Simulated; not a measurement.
The numbers below are computed, except where a source is named.
Initial-state core-level shifts of neutral copernicium when its valence configuration changes from [Rn] 5f14 6d10 7s2. Level of theory: scalar-relativistic Kohn-Sham, BLYP, spin-polarised, spherical densities, point nucleus; open shells are filled with parallel spins first (spin-orbit coupling, left out, can overturn this in heavy ions) (a radial shooting solver on a logarithmic mesh with Libxc functionals). Shifts are changes of the shell-averaged eigenvalues in eV (positive: less bound).

| valence | 2s | 4s | 4d | 6s |
|---|---|---|---|---|
| 5f12 6d10 7s2 7p2 | -27.484 | -28.478 | -28.189 | -17.598 |
| 5f13.5 6d10 7s2 7p0.5 | -6.826 | -7.080 | -7.015 | -4.478 |
| 5f14 6d10 7s1 7p1 | -2.594 | -2.615 | -2.615 | -2.617 |
| 5f14 6d10 7p2 | -4.884 | -4.925 | -4.924 | -4.920 |
| 5f13 6d10 7s2 7p1 | -13.652 | -14.157 | -14.021 | -8.874 |
| 5f14 6d9 7s1 7p2 | -6.699 | -6.688 | -6.687 | -6.615 |
| 5f14 6d9.5 7s2 7p0.5 | -2.348 | -2.335 | -2.335 | -2.310 |
| 5f14 6d9.5 7s1 7p1.5 | -4.654 | -4.662 | -4.661 | -4.631 |
| 5f13.5 6d9 7s1.5 7p2 | -12.337 | -12.561 | -12.493 | -9.858 |

Timing: 10 timed runs behind this took 0.55 to 0.57 s of wall time each (median 0.56 s), on one thread (processor not recorded).
